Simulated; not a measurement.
Rn2+, configuration [Hg] 6p2 6d2 (not the ground configuration).

Method: non-relativistic Kohn-Sham, exchange-only r2SCAN, spin-unpolarised, spherical densities, point nucleus; meta-GGA in the generalised Kohn-Sham scheme; relativity is left out, which matters for an element this heavy; computed with a radial shooting solver on a logarithmic mesh with Libxc functionals.

Energy parts (hartree):
part                   energy
total             -21863.6993
kinetic            21863.6994
electron-nucleus  -51894.8169
Hartree             8553.0392
exchange            -385.6210

Orbitals (lengths in bohr, moments of r in powers of bohr):
| orbital | occ. | eigenvalue (hartree) | <r> | <r^4> | <1/r> |
|---|---|---|---|---|---|
| 1s | 2 | -3211.168 | 0.01759 | 4.311e-07 | 85.44 |
| 2s | 2 | -549.4480 | 0.07383 | 0.00006829 | 20.21 |
| 2p | 6 | -529.9527 | 0.06233 | 0.00004254 | 20.23 |
| 3s | 2 | -135.1139 | 0.1848 | 0.002248 | 7.911 |
| 3p | 6 | -125.7520 | 0.1756 | 0.001968 | 7.862 |
| 3d | 10 | -108.2985 | 0.1528 | 0.001281 | 7.796 |
| 4s | 2 | -32.63586 | 0.3993 | 0.04592 | 3.529 |
| 4p | 6 | -28.40145 | 0.4007 | 0.04830 | 3.442 |
| 4d | 10 | -20.56818 | 0.4015 | 0.05325 | 3.273 |
| 4f | 14 | -9.88856 | 0.3994 | 0.06528 | 2.995 |
| 5s | 2 | -6.91153 | 0.8610 | 0.9666 | 1.554 |
| 5p | 6 | -5.38636 | 0.9090 | 1.240 | 1.459 |
| 5d | 10 | -2.80425 | 1.054 | 2.496 | 1.239 |
| 5f | 0 | -0.33453 | 2.316 | 105.7 | 0.5915 |
| 6s | 2 | -1.36490 | 2.009 | 28.99 | 0.6348 |
| 6p | 2 | -0.98034 | 2.272 | 48.75 | 0.5564 |
| 6d | 2 | -0.44883 | 3.203 | 211.6 | 0.3929 |
| 7s | 0 | -0.39215 | 4.555 | 741.2 | 0.2773 |

The highest occupied level is 6d at -12.213 eV. Virial ratio -V/T = 2.00000. Summed over all electrons, <r^2> = 70.27 bohr^2, which gives a Langevin (diamagnetic) susceptibility term of -55.7 x 10^-6 cm^3/mol. The electron density at the nucleus is 4.579e+05 e/bohr^3. The density falls to 0.001 e/bohr^3 at r = 4.67 bohr.

The calculation behind this needed 0.16 s (wall time) on one thread (processor not recorded).
